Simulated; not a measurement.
`F[SiH2][CH2][GeH3]` → `[CH3][GeH3]` + `F[SiH]` at 500 K and 1 bar (silylene formation by 1,1-elimination).

Isolated molecules relaxed with PBE0-D4/def2-TZVP; ΔE leaves out vibrations. CCSD(T)/CBS adds triple-zeta CCSD(T) − MP2 to the extrapolated MP2 energy (def2 sets, frozen cores). This one scheme is used for every species. For Ge outer-core shells are correlated without core-valence functions, which leaves a few kJ/mol of doubt a bond. Scalar relativity is left out up to krypton. Each species was taken in one conformer, which may not be the lowest.

| species | CCSD(T)/CBS energy (Eh) | H − E (kJ/mol) | S (J/(mol·K)) |
| --- | --- | --- | --- |
| `F[SiH2][CH2][GeH3]` | -2507.31330 | 233.0 | 429.8 |
| `[CH3][GeH3]` | -2117.76728 | 187.1 | 312.2 |
| `F[SiH]` | -389.46371 | 40.7 | 260.3 |

H − E and S are ideal-gas, rigid-rotor, harmonic terms from PBE0-D4/def2-TZVP, for one conformer and one mirror image of each species. 1 Eh = 2625.50 kJ/mol, R = 8.31446 J/(mol·K).

**Question.** By hand: ΔE, ΔH, ΔS and ΔG.

**Answer.** ΔE = (-2117.76728) + (-389.46371) − (-2507.31330) = 0.08231 Eh = 216.1 kJ/mol. Δ(H − E) = 187.1 + 40.7 − 233.0 = -5.2, so ΔH = 210.9 kJ/mol. ΔS = 312.2 + 260.3 − 429.8 = 142.7 J/(mol·K). ΔG = 210.9 − 500 × (142.7)/1000 = 139.6 kJ/mol.

**Question.** By hand: the equilibrium constant, and the temperature at which ΔG would vanish if ΔH and ΔS stayed fixed.

**Answer.** log₁₀ K = −ΔG/(RT ln 10) = -14.6. ΔG = 0 at ΔH/ΔS = 1478 K.

The number of gas molecules changes by +1, which sets the sign of ΔS. A doubt of 5 kJ/mol in ΔE shifts log₁₀ K by 0.5 here. Other conformers and mirror images would add mixing entropy, several J/(mol·K) or more a flexible species. Modes under 60 cm⁻¹, often nearly free rotors, make the harmonic entropy too high. These are equilibria of isolated gas molecules and say nothing of rates. Largest T1 diagnostic: 0.015 (customary marks: 0.02 for closed shells, 0.045 for open ones).

Wall-clock times of runs on species here (3 to 11 atoms): PBE0-D4/def2-TZVP relaxation (3 runs), 3 to 17 s each; PBE0-D4/def2-TZVP vibrational analysis (3 runs), 3.7 s to 2.2 min each. They ran on 2 to 4 threads (processor not recorded). The program was a development build.
